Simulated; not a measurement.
Problem. Species: neutral hassium. Configuration: [Rn] 5f14 6d5.5 7s2 7p0.5 (fractional occupations, a model configuration). Calculated with a radial shooting solver on a logarithmic mesh with Libxc functionals: scalar-relativistic Kohn-Sham, r2SCAN, spin-unpolarised, spherical densities, finite nucleus; meta-GGA in the generalised Kohn-Sham scheme; Fermi nuclear charge, rms radius 5.97 fm (estimated from 0.836 A^(1/3) + 0.57 fm). Some entries of the table are withheld. Estimate them.

| orbital | occ. | eigenvalue (hartree) | <r^2> (bohr^2) |
|---|---|---|---|
| 1s | 2 | -6405.527 | (1) |
| 2s | 2 | -1282.472 | 0.002333 |
| 2p | 6 | -988.0158 | 0.002341 |
| 3s | 2 | -340.7352 | (2) |
| 3p | 6 | -261.5314 | 0.01763 |
| 3d | 10 | -209.4730 | 0.01499 |
| 4s | 2 | -95.49282 | 0.06765 |
| 4p | 6 | -69.76951 | 0.08376 |
| 4d | 10 | -49.84807 | 0.09044 |
| 4f | 14 | -30.81371 | 0.08291 |
| 5s | 2 | -23.75892 | 0.2674 |
| 5p | 6 | -15.36649 | 0.3529 |
| 5d | 10 | (3) | (4) |
| 6s | 2 | -3.98257 | 1.180 |
| 6p | 6 | -1.84836 | (5) |
| 5f | 14 | -1.68238 | 0.7536 |
| 7s | 2 | -0.33253 | 8.410 |
| 6d | 5.5 | -0.24862 | 4.861 |
| 7p | 0.5 | (6) | 25.56 |

Solution. 
(1) 1s <r^2> (bohr^2): 0.0001598
(2) 3s <r^2> (bohr^2): 0.01509
(3) 5d eigenvalue (hartree): -8.24312
(4) 5d <r^2> (bohr^2): 0.4599
(5) 6p <r^2> (bohr^2): 1.881
(6) 7p eigenvalue (hartree): -0.05513

Timing: the calculation behind this took 0.21 s of wall time on one thread (processor not recorded).
